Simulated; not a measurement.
Reaction (ligand exchange at the Si–O bond): `BO[Si](O)(O)O` + `CCO` → `CCO[Si](O)(O)O` + `BO`

Computed with an electronic-structure code on PBE0-D4/def2-TZVP structures; ΔE is electronic, products minus reactants. CCSD(T)/CBS is the MP2 limit (def2-TZVPP, def2-QZVPP) plus CCSD(T) − MP2 in def2-TZVPP, frozen cores. This one scheme is used for every species. Functionals use def2-TZVPP. B3LYP here is the variant with VWN-RPA as its local correlation; programs differ in this. One conformer a species, not always the lowest.

Question: Is it downhill or uphill in electronic energy at CCSD(T)/CBS, and by how much? (Best estimate.)

Answer: the program gave: Downhill: ΔE = -3.7 kcal/mol.

Question: What do these levels give: r2SCAN-D4, PBE0-D4, ωB97X-V, ωB97M-V, B2PLYP, PBE, B3LYP, HF/def2-TZVPP, HF/def2-QZVPP, SCS-MP2/def2-QZVPP, HF/CBS(def2), CCSD/CBS(def2)? (Estimate.)

Answer: Computed: r2SCAN-D4 -3.8, PBE0-D4 -3.9, ωB97X-V -4.0, ωB97M-V -4.0, B2PLYP -3.5, PBE -3.5, B3LYP -3.0, HF/def2-TZVPP -2.1, HF/def2-QZVPP -1.9, SCS-MP2/def2-QZVPP -3.5, HF/CBS(def2) -1.9, CCSD/CBS(def2) -3.4 kcal/mol.

Largest T1 diagnostic among the species: 0.014.

The D4 term adds −1.0 kcal/mol with B3LYP and −0.6 kcal/mol with PBE0; it sums over pairs of atoms, weighted by their polarisabilities, and B3LYP, whose exchange is more repulsive, gets the larger term. In def2-TZVPP, CCSD(T) changes the Hartree–Fock value by −1.9 kcal/mol (the triples alone add −0.3 kcal/mol) and MP2 changes it by −2.0 kcal/mol.

Wall-clock times of runs on species here (5 to 15 atoms): PBE0-D4/def2-TZVPP single point (4 runs), 0.65 to 3.3 s each on 2 to 4 threads, plus one NVIDIA H100 GPU for one of the runs; PBE0-D4/def2-TZVP vibrational analysis (3 runs), 13 s to 3 min each on 2 to 4 threads. They ran on AMD EPYC 7R13 or Arm Neoverse V1 (where recorded). Some hosts and some GPUs were shared with other jobs. The program was a development build.
